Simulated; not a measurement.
Exchange energies: the exact (Fock) value of the Kohn-Sham orbitals and density-functional approximations, in hartree. Species: Cm+ [Rn] 5f7 7s2; N4+ [He] 2s1; In2+ [Kr] 4d10 5s1; Cu28+ 1s1; K+ [Ar]. Calculated with a radial shooting solver on a logarithmic mesh with Libxc functionals: non-relativistic Kohn-Sham, PBE, spin-polarised, spherical densities, point nucleus. Every spin shell is full or empty, so the densities are truly spherical. Functionals are evaluated on that one density, not self-consistently.

[
 {"functional": "exact", "Cm+": "-462.192", "N4+": "-4.66478", "In2+": "-153.367", "Cu28+": "-9.05617", "K+": "-32.5514"},
 {"functional": "LDA", "Cm+": "-446.00", "N4+": "-4.0450", "In2+": "-145.85", "Cu28+": "-7.7683", "K+": "-30.103"},
 {"functional": "PW91", "Cm+": "-462.38", "N4+": "-4.6188", "In2+": "-153.35", "Cu28+": "-8.8945", "K+": "-32.506"},
 {"functional": "PW86", "Cm+": "-460.13", "N4+": "-4.6846", "In2+": "-153.08", "Cu28+": "-9.0246", "K+": "-32.675"},
 {"functional": "WC", "Cm+": "-459.54", "N4+": "-4.5101", "In2+": "-152.02", "Cu28+": "-8.6910", "K+": "-32.061"},
 {"functional": "AM05", "Cm+": "-446.76", "N4+": "-4.1808", "In2+": "-146.38", "Cu28+": "-8.0588", "K+": "-30.387"},
 {"functional": "B86b", "Cm+": "-462.13", "N4+": "-4.6462", "In2+": "-153.35", "Cu28+": "-8.9533", "K+": "-32.563"},
 {"functional": "EV93", "Cm+": "-459.63", "N4+": "-4.8672", "In2+": "-152.94", "Cu28+": "-9.3919", "K+": "-32.839"},
 {"functional": "APBE", "Cm+": "-463.17", "N4+": "-4.6768", "In2+": "-153.84", "Cu28+": "-9.0064", "K+": "-32.720"},
 {"functional": "SCAN", "Cm+": "-462.22", "N4+": "-4.6587", "In2+": "-153.63", "Cu28+": "-9.0568", "K+": "-32.648"},
 {"functional": "MS2", "Cm+": "-459.07", "N4+": "-4.6841", "In2+": "-152.47", "Cu28+": "-9.0569", "K+": "-32.553"},
 {"functional": "TASK", "Cm+": "-454.28", "N4+": "-4.5902", "In2+": "-149.94", "Cu28+": "-9.0568", "K+": "-31.604"},
 {"functional": "MVS", "Cm+": "-462.34", "N4+": "-4.6521", "In2+": "-153.48", "Cu28+": "-9.0569", "K+": "-32.495"}
]

Time and hardware: 5 timed runs behind this needed 0.07 to 0.49 s of wall time each (median 0.23 s), on one thread (processor not recorded).
